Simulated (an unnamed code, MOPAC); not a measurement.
adamantane-like cage (HSn)3(allylSn)S6, neutral singlet in the gas phase. In the def2 sets core potentials replace the inner electrons of Sn.

Cartesian coordinates (Å):
```xyz
21

Sn     0.7535     0.1991    -0.0119
Sn     0.3392    -2.9197    -2.1696
Sn    -2.0042     0.0464    -2.6393
Sn    -2.2415    -2.0898     0.5029
S      2.0231    -1.5542    -1.1041
S     -0.4485     1.5760    -1.6043
S     -0.7139    -0.6662     1.7117
S     -3.6033    -0.8417    -1.0592
S     -1.1340    -3.9596    -0.5601
S     -0.8763    -1.7040    -3.8699
H      1.1577    -4.1849    -2.9696
H     -2.8965     0.9432    -3.7840
H     -3.3133    -2.7567     1.6506
C      2.1374     1.5008     1.0199
C      1.3771     2.5728     1.7109
C      1.0578     2.5700     3.0092
H      2.8252     1.8795     0.2492
H      2.6916     0.8495     1.7126
H      1.0277     3.4005     1.0813
H      1.3705     1.7593     3.6755
H      0.4704     3.3794     3.4488
```
Charge 0, spin multiplicity 1.

All levels are single points at this geometry (PBE0-D3(BJ)/def2-SVP); Pople sets use spherical d functions. Orbital energies aren't observables, and empty levels follow the basis.

PM6 in MOPAC gives dipole (D) = 0.38.

Estimate the dipole (D) from each of these levels: B3LYP-D3(BJ)/def2-SVP in the unnamed code; CAM-B3LYP-D3(BJ)/def2-SVP in the unnamed code; PBE-D3(BJ)/def2-SVP in the unnamed code; AM1 in MOPAC; PM3 in MOPAC; PM7 in MOPAC.


| level | dipole (D) |
|---|---|
| B3LYP-D3(BJ)/def2-SVP in the unnamed code | 1.38 |
| CAM-B3LYP-D3(BJ)/def2-SVP in the unnamed code | 1.24 |
| PBE-D3(BJ)/def2-SVP in the unnamed code | 1.45 |
| AM1 in MOPAC | 1.63 |
| PM3 in MOPAC | 1.92 |
| PM7 in MOPAC | 0.82 |
